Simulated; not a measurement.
The numbers below are computed, except where a source is named.
All-electron atom: Hg+ in [Xe] 4f14 5d10 6s1 (the NIST ground configuration).

Code: a radial shooting solver on a logarithmic mesh with Libxc functionals. Model: scalar-relativistic Kohn-Sham, SCAN, spin-polarised, spherical densities, finite nucleus; open shells are filled with parallel spins first (spin-orbit coupling, left out, can overturn this in heavy ions); meta-GGA in the generalised Kohn-Sham scheme; Fermi nuclear charge, rms radius 5.4648 fm.

Energy parts (hartree):
part                       energy
total                 -19620.5765
kinetic                22013.4175
electron-nucleus      -48843.1055
Hartree                 7580.6645
exchange-correlation    -371.5529

Orbitals (lengths in bohr, moments of r in powers of bohr; r(90%) holds 90 % of the orbital's charge):
1s up: occ. 1; eigenvalue (hartree) -3059.221; <r^2> 0.0003810; r(90%) 0.0304; <r^4> 3.999e-07; <1/r> 97.53
1s down: occ. 1; eigenvalue (hartree) -3059.220; <r^2> 0.0003810; r(90%) 0.0304; <r^4> 3.999e-07; <1/r> 97.53
2s up: occ. 1; eigenvalue (hartree) -543.5438; <r^2> 0.005792; r(90%) 0.109; <r^4> 0.00005821; <1/r> 22.91
2s down: occ. 1; eigenvalue (hartree) -543.5434; <r^2> 0.005792; r(90%) 0.109; <r^4> 0.00005821; <1/r> 22.91
2p up: occ. 3; eigenvalue (hartree) -468.7093; <r^2> 0.004898; r(90%) 0.103; <r^4> 0.00004764; <1/r> 20.29
2p down: occ. 3; eigenvalue (hartree) -468.7088; <r^2> 0.004898; r(90%) 0.103; <r^4> 0.00004764; <1/r> 20.29
3s up: occ. 1; eigenvalue (hartree) -129.7141; <r^2> 0.03727; r(90%) 0.265; <r^4> 0.002094; <1/r> 8.498
3s down: occ. 1; eigenvalue (hartree) -129.7139; <r^2> 0.03727; r(90%) 0.265; <r^4> 0.002094; <1/r> 8.498
3p up: occ. 3; eigenvalue (hartree) -107.9696; <r^2> 0.03845; r(90%) 0.272; <r^4> 0.002318; <1/r> 7.726
3p down: occ. 3; eigenvalue (hartree) -107.9692; <r^2> 0.03845; r(90%) 0.272; <r^4> 0.002318; <1/r> 7.726
3d up: occ. 5; eigenvalue (hartree) -85.02093; <r^2> 0.03192; r(90%) 0.256; <r^4> 0.001788; <1/r> 7.255
3d down: occ. 5; eigenvalue (hartree) -85.02048; <r^2> 0.03192; r(90%) 0.256; <r^4> 0.001788; <1/r> 7.255
4s up: occ. 1; eigenvalue (hartree) -29.01597; <r^2> 0.1796; r(90%) 0.571; <r^4> 0.04650; <1/r> 3.640
4s down: occ. 1; eigenvalue (hartree) -29.01601; <r^2> 0.1796; r(90%) 0.571; <r^4> 0.04650; <1/r> 3.640
4p up: occ. 3; eigenvalue (hartree) -21.85485; <r^2> 0.2052; r(90%) 0.616; <r^4> 0.06223; <1/r> 3.286
4p down: occ. 3; eigenvalue (hartree) -21.85485; <r^2> 0.2052; r(90%) 0.616; <r^4> 0.06223; <1/r> 3.286
4d up: occ. 5; eigenvalue (hartree) -13.31942; <r^2> 0.2326; r(90%) 0.669; <r^4> 0.08566; <1/r> 2.947
4d down: occ. 5; eigenvalue (hartree) -13.31895; <r^2> 0.2326; r(90%) 0.669; <r^4> 0.08568; <1/r> 2.947
4f up: occ. 7; eigenvalue (hartree) -3.89606; <r^2> 0.2812; r(90%) 0.772; <r^4> 0.1601; <1/r> 2.533
4f down: occ. 7; eigenvalue (hartree) -3.89462; <r^2> 0.2812; r(90%) 0.772; <r^4> 0.1603; <1/r> 2.534
5s up: occ. 1; eigenvalue (hartree) -4.75753; <r^2> 0.9153; r(90%) 1.29; <r^4> 1.215; <1/r> 1.498
5s down: occ. 1; eigenvalue (hartree) -4.76550; <r^2> 0.9180; r(90%) 1.29; <r^4> 1.222; <1/r> 1.496
5p up: occ. 3; eigenvalue (hartree) -2.83813; <r^2> 1.222; r(90%) 1.51; <r^4> 2.260; <1/r> 1.277
5p down: occ. 3; eigenvalue (hartree) -2.84744; <r^2> 1.222; r(90%) 1.51; <r^4> 2.252; <1/r> 1.276
5d up: occ. 5; eigenvalue (hartree) -0.70576; <r^2> 2.591; r(90%) 2.30; <r^4> 12.54; <1/r> 0.8932
5d down: occ. 5; eigenvalue (hartree) -0.69866; <r^2> 2.485; r(90%) 2.24; <r^4> 11.31; <1/r> 0.9066
6s up: occ. 1; eigenvalue (hartree) -0.57089; <r^2> 7.023; r(90%) 3.64; <r^4> 75.13; <1/r> 0.5038

The highest occupied level is 6s up at -15.535 eV. The density falls to 0.001 e/bohr^3 at r = 3.88 bohr. For comparison, the ionisation energy in NIST's Atomic Spectra Database is 18.757 eV (measured). In exact Kohn-Sham theory the highest level is minus the ionisation energy, but local and semilocal functionals leave it too shallow, through self-interaction and a potential that decays too fast; potentials with the right tail come closer. Spin moment in Bohr magnetons: 1.

Empty levels of this run are not shown, since the potential may be unsettled where no density lies.

The calculation behind this took 0.27 s of wall time on one thread (processor not recorded).
